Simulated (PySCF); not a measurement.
C$_{3}$H$_{3}$, charge +1, singlet, geometry from GFN2-xTB (a state made from the parent by changing its charge), atoms displaced at random by about 0.03 Å a coordinate; PySCF with TPSS/cc-pVDZ, gradient.

Here is a job for PySCF.
```python
from pyscf import gto, scf, dft

mol = gto.M(
    atom='''
C     1.321803   -0.176644    0.160045
C     0.057675    0.027795   -0.017013
C    -1.186516    0.125518   -0.142491
H     2.393414   -0.334542    0.334758
H    -1.607142    0.985239   -0.709361
H    -1.922095   -0.541796    0.297615
''',
    basis='cc-pvdz',
    charge=1,
    spin=0,
    verbose=4,
)

mf = dft.RKS(mol)
mf.xc = 'tpss'
mf.grids.level = 5
mf.kernel()
g = mf.nuc_grad_method()
g.grid_response = False
grad = g.kernel()
```

The log (banner, timings and long lists left out):

```
PySCF version 2.14.0

[INPUT] verbose = 4
[INPUT] num. atoms = 6
[INPUT] num. electrons = 20
[INPUT] charge = 1
[INPUT] spin (= nelec alpha-beta = 2S) = 0
[INPUT] symmetry False subgroup None
[INPUT] Mole.unit = angstrom
[INPUT] Symbol           X                Y                Z      unit          X                Y                Z       unit  Magmom
[INPUT]  1 C      1.321803000000  -0.176644000000   0.160045000000 AA    2.497845660628  -0.333808781548   0.302441217606 Bohr   0.0
[INPUT]  2 C      0.057675000000   0.027795000000  -0.017013000000 AA    0.108989954234   0.052524937632  -0.032149910557 Bohr   0.0
[INPUT]  3 C     -1.186516000000   0.125518000000  -0.142491000000 AA   -2.242190282414   0.237194643703  -0.269268965215 Bohr   0.0
[INPUT]  4 H      2.393414000000  -0.334542000000   0.334758000000 AA    4.522896962700  -0.632192757164   0.632600938007 Bohr   0.0
[INPUT]  5 H     -1.607142000000   0.985239000000  -0.709361000000 AA   -3.037058223286   1.861831877240  -1.340498013448 Bohr   0.0
[INPUT]  6 H     -1.922095000000  -0.541796000000   0.297615000000 AA   -3.632233135396  -1.023846055385   0.562410840562 Bohr   0.0

nuclear repulsion = 53.8343571005579
number of shells = 24
number of NR pGTOs = 99
number of NR cGTOs = 57
basis = cc-pvdz
ecp = {}

******** <class 'pyscf.dft.rks.RKS'> ********
method = RKS
initial guess = minao
damping factor = 0
level_shift factor = 0
DIIS = <class 'pyscf.scf.diis.CDIIS'>
diis_start_cycle = 1
diis_space = 8
diis_damp = 0
SCF conv_tol = 1e-09
SCF conv_tol_grad = None
SCF max_cycles = 50
direct_scf = True
direct_scf_tol = 1e-13
XC library pyscf.dft.libxc version 7.1.2
    S. Lehtola, C. Steigemann, M. J. T. Oliveira, and M. A. L. Marques,  SoftwareX 7, 1–5 (2018)
XC functionals = tpss
    J. Tao, J. P. Perdew, V. N. Staroverov, and G. E. Scuseria,  Phys. Rev. Lett. 91, 146401 (2003)
    J. P. Perdew, J. Tao, V. N. Staroverov, and G. E. Scuseria,  J. Chem. Phys. 120, 6898 (2004)
    J. Tao, J. P. Perdew, V. N. Staroverov, and G. E. Scuseria,  Phys. Rev. Lett. 91, 146401 (2003)
    J. P. Perdew, J. Tao, V. N. Staroverov, and G. E. Scuseria,  J. Chem. Phys. 120, 6898 (2004)
radial grids:
    Treutler-Ahlrichs [JCP 102, 346 (1995); DOI:10.1063/1.469408] (M4) radial grids

becke partition: Becke, JCP 88, 2547 (1988); DOI:10.1063/1.454033
pruning grids: <function nwchem_prune>
grids dens level: 5
symmetrized grids: False
atomic radii adjust function: <function treutler_atomic_radii_adjust>
small_rho_cutoff = 0
Set gradient conv threshold to 3.16228e-05
Initial guess from minao.
tot grids = 199560
init E= -116.26712308912
  HOMO = -0.300449819846786  LUMO = -0.217774486305509  gap/eV = 2.24971
cycle= 1 E= -115.688249094876  delta_E= 0.579  |g|= 0.245  |ddm|= 2.89
  HOMO = -0.535743008533236  LUMO = -0.446983035142814  gap/eV = 2.41528
cycle= 2 E= -115.468982789634  delta_E= 0.219  |g|= 0.901  |ddm|= 0.861
  HOMO = -0.508638646427444  LUMO = -0.439358589318577  gap/eV = 1.88521
cycle= 3 E= -115.699129409937  delta_E= -0.23  |g|= 0.141  |ddm|= 0.686
  HOMO = -0.51490354232589  LUMO = -0.436510409660452  gap/eV = 2.13319
cycle= 4 E= -115.704977390111  delta_E= -0.00585  |g|= 0.0367  |ddm|= 0.135
  HOMO = -0.510097297165188  LUMO = -0.433979643202605  gap/eV = 2.07127
cycle= 5 E= -115.705374767911  delta_E= -0.000397  |g|= 0.00491  |ddm|= 0.0373
  HOMO = -0.51117317697795  LUMO = -0.435011813755851  gap/eV = 2.07246
cycle= 6 E= -115.705381732502  delta_E= -6.96e-06  |g|= 0.00113  |ddm|= 0.00571
  HOMO = -0.511009148775184  LUMO = -0.434864491912062  gap/eV = 2.07200
cycle= 7 E= -115.705382148299  delta_E= -4.16e-07  |g|= 0.000105  |ddm|= 0.00128
  HOMO = -0.511024368448874  LUMO = -0.434880685124401  gap/eV = 2.07198
cycle= 8 E= -115.705382151432  delta_E= -3.13e-09  |g|= 2.79e-05  |ddm|= 0.00014
  HOMO = -0.511022180799332  LUMO = -0.434878555171118  gap/eV = 2.07197
cycle= 9 E= -115.705382151663  delta_E= -2.31e-10  |g|= 3.39e-06  |ddm|= 3.43e-05
  HOMO = -0.511021877820305  LUMO = -0.434878537167525  gap/eV = 2.07197
Extra cycle  E= -115.705382151659  delta_E= 4.58e-12  |g|= 5.47e-06  |ddm|= 9.04e-06
converged SCF energy = -115.705382151659

******** <class 'pyscf.grad.rks.Gradients'> for <class 'pyscf.dft.rks.RKS'> ********
unit = Eh/Bohr
grid_response = False
--------------- RKS gradients ---------------
         x                y                z
0 C     0.0590562757    -0.0112933815     0.0063484196
1 C    -0.1918798010     0.0315386507    -0.0257832029
2 C     0.1225877010    -0.0332262448     0.0228554261
3 H     0.0056165407    -0.0016229179     0.0028184218
4 H     0.0003533919     0.0045208917    -0.0011969352
5 H     0.0042651594     0.0100832608    -0.0050439943
----------------------------------------------
```
